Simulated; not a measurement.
Consider the formal exchange of groups at the Al–O bond: `[OH][AlH][CH2]S` + `CC1=CC=N1` → `[CH3][AlH][CH2]S` + `OC1=CC=N1`.

Isolated molecules relaxed with PBE0-D4/def2-TZVP; ΔE leaves out vibrations. CCSD(T)/CBS is the MP2 limit (def2-TZVPP, def2-QZVPP) plus CCSD(T) − MP2 in def2-TZVPP, frozen cores. Each species was taken in one conformer, which may not be the lowest. Close contacts that the SMILES don't draw, and that count in the energies: S···Al 2.50 Å in `[CH3][AlH][CH2]S`.

`[OH][AlH][CH2]S`:

Cartesian coordinates in Å:
```
O 1.570 1.518 0.687
Al 1.313 -0.004 -0.006
C -0.508 -0.680 -0.306
S -1.712 0.544 0.238
H 0.861 2.102 0.956
H 2.589 -0.845 -0.394
H -0.631 -0.904 -1.371
H -0.630 -1.619 0.243
H -2.852 -0.111 -0.048
```

`CC1=CC=N1`:

Cartesian coordinates in Å:
```
C -1.085 -1.099 0.174
C -0.078 -0.058 -0.007
C 1.090 0.356 0.481
C 0.966 1.455 -0.573
N -0.154 1.081 -1.060
H -2.054 -0.644 0.405
H -0.808 -1.789 0.972
H -1.217 -1.656 -0.760
H 1.775 0.043 1.255
H 1.565 2.311 -0.886
```

`[CH3][AlH][CH2]S`:

Z-matrix (Å, degrees):
```
C
Al 1 1.952
H 1 1.093 2 111.7
H 1 1.095 2 110.8 3 119.1
H 1 1.094 2 112.0 3 -121.2
C 2 1.960 1 119.5 3 140.2
S 2 2.500 1 113.8 3 87.2
H 2 1.590 1 124.3 3 -43.5
H 6 1.087 2 127.2 1 155.0
H 6 1.091 2 116.9 1 6.0
H 7 1.344 2 87.4 1 -149.3
```

`OC1=CC=N1`:

```xyz
8

O    -0.767    1.685    0.461
C    -0.236    0.545    0.115
C     0.350   -0.022   -0.951
C     0.425   -1.189   -0.002
N    -0.137   -0.656    1.030
H    -1.068    1.607    1.376
H     0.622    0.235   -1.960
H     0.812   -2.205   -0.068
```

```tsv
species	CCSD/def2-TZVPP energy (Eh)
`[OH][AlH][CH2]S`	-755.93012
`CC1=CC=N1`	-209.63890
`[CH3][AlH][CH2]S`	-719.98241
`OC1=CC=N1`	-245.53159
```

**Question.** Work out ΔE.

**Answer.** ΔE = (-719.98241) + (-245.53159) − (-755.93012) − (-209.63890) = 0.05502 Eh = +1.50 eV. CCSD(T)/CBS gives +1.48 eV.

Largest T1 diagnostic among the species: 0.025, so the coupled-cluster value is less sure than usual.

From PBE to PBE0 (25 % exact exchange), in def2-TZVPP and without D4, ΔE moves by +0.07 eV. At CCSD(T), def2-SVP lies −0.09 eV from the extrapolated value and def2-TZVPP −0.04 eV. Leaving LDA and LC-ωPBE aside and taking each functional with its dispersion term where it has one, the values, not all of them listed here, spread over 0.33 eV, from PBE-D4 to BHLYP-D4. LDA lies −0.11 eV from PBE without D4.

Wall-clock times of runs on species here (8 to 11 atoms): PBE-D4/def2-TZVPP single point (4 runs), 2.7 to 4.3 s each; PBE0-D4/def2-TZVPP single point (4 runs), 2.9 to 5 s each; BHLYP-D4/def2-TZVPP single point (4 runs), 3 to 5 s each; MP2/def2-QZVPP single point (4 runs), 23 to 34 s each; PBE0-D4/def2-TZVP relaxation (4 runs), 29 s to 1.7 min each; PBE0-D4/def2-TZVP vibrational analysis (4 runs), 1.9 to 3.6 min each. They ran on 2 threads of Arm Neoverse V1. The hosts were shared, and the program was a development build.
